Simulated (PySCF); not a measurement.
## Simulated absorption spectrum

InMe2(trop), C₉H₁₁InO₂.
Structure used (PBE0-D3(BJ)/def2-SVP), in Å, numbered top down from 1:
```
atom  x, y, z in Å
In1    1.7451    0.0548    1.6085
C2     0.8799    0.0659    3.5749
H3    -0.0571    0.6403    3.5455
H4     1.5523    0.5106    4.3216
H5     0.6496   -0.9670    3.8754
C6     3.6720    0.0614    0.6596
H7     3.6652   -0.6730   -0.1587
H8     4.4805   -0.1872    1.3608
H9     3.8615    1.0582    0.2351
O10    0.4476    1.3235    0.3651
C11   -0.3916    0.7352   -0.3892
C12   -1.2564    1.5232   -1.1810
C13   -2.2545    1.1783   -2.0829
C14   -2.7056   -0.0782   -2.4807
C15   -2.2247   -1.3070   -2.0338
C16   -1.2197   -1.5913   -1.1187
C17   -0.3757   -0.7515   -0.3583
O18    0.4738   -1.2890    0.4216
H19   -1.0809    2.5924   -1.0317
H20   -2.7605    2.0301   -2.5488
H21   -3.5152   -0.1024   -3.2142
H22   -2.7094   -2.1886   -2.4655
H23   -1.0188   -2.6490   -0.9262
```

Computed, not measured: TDDFT PBE0/def2-SVPD, vertical, gas phase, core orbitals frozen in the response, def2 core potentials past Kr in PySCF 2.14.0, density-fitted response routines. Spin–orbit coupling is left out.

Each state is given a Gaussian of 0.3 eV full width at half maximum, with ε(max) = 2.175×10⁸ f / Δν̃ (Δν̃ the width in cm⁻¹). The width is an assumption, not a result. The curve ends short of the highest state used, and states not computed would add to its high-energy end.

```
λ (nm)  ε (L mol⁻¹ cm⁻¹)
 251.8               496
 254.8               510
 257.8               437
 260.9               310
 263.9               188
 266.9                99
 269.9                45
 272.9                19
 276.0                11
 279.0                21
 282.0                69
 285.0               217
 288.0               591
 291.1              1429
 294.1              2929
 297.1              5288
 300.1              8471
 303.2             12253
 306.2             15745
 309.2             18365
 312.2             19618
 315.2             19404
 318.3             17959
 321.3             15923
 324.3             13790
 327.3             11904
 330.3             10371
 333.4              9085
 336.4              7984
 339.4              6906
 342.4              5802
 345.4              4692
 348.5              3600
 351.5              2660
 354.5              1877
 357.5              1266
 360.6               805
 363.6               498
 366.6               296
 369.6               169
 372.6                93
 375.7                49
 378.7                25
 381.7                13
```

(1) Locate the maxima and give the states behind the curve.

(2) Coming from long wavelengths, where does ε first pass 100 L mol⁻¹ cm⁻¹?

(3) On this curve, what absorbance would a 10⁻⁴ mol/L sample give at 308 nm over a 1 cm path?

Answers

(1) 313 nm (3.96 eV), ε about 20000, made up of S2 (96%); 254 nm (4.89 eV), ε about 520, made up of S5 (60%) and S6 (38%) (ε in L mol⁻¹ cm⁻¹; maxima over ε = 5, shares over 10%). The states used: S1 3.70 eV (f 0.072); S2 3.97 eV (f 0.211); S3 4.74 eV (f 0.0001); S4 4.78 eV (f 0.0000); S5 4.86 eV (f 0.0035); S6 4.92 eV (f 0.0023); S7 5.36 eV (f 0.024); S8 5.39 eV (f 0.0001); S9 5.48 eV (f 0.0002); S10 5.52 eV (f 0.135).

(2) At about 372 nm (3.33 eV), 0.37 eV below S1.

(3) 308 nm is 4.025 eV, where ε is about 17000 L mol⁻¹ cm⁻¹, so A = ε c l ≈ 1.7 (Beer–Lambert, with the gas-phase spectrum and the assumed width).

The run took 62 s wall, 2.5 min CPU (grids of density and orbitals included) on an AMD EPYC 9R45 with 2 threads, shared host, and the process peaked at 2.3 GiB of memory.

One conformer stands for the species.
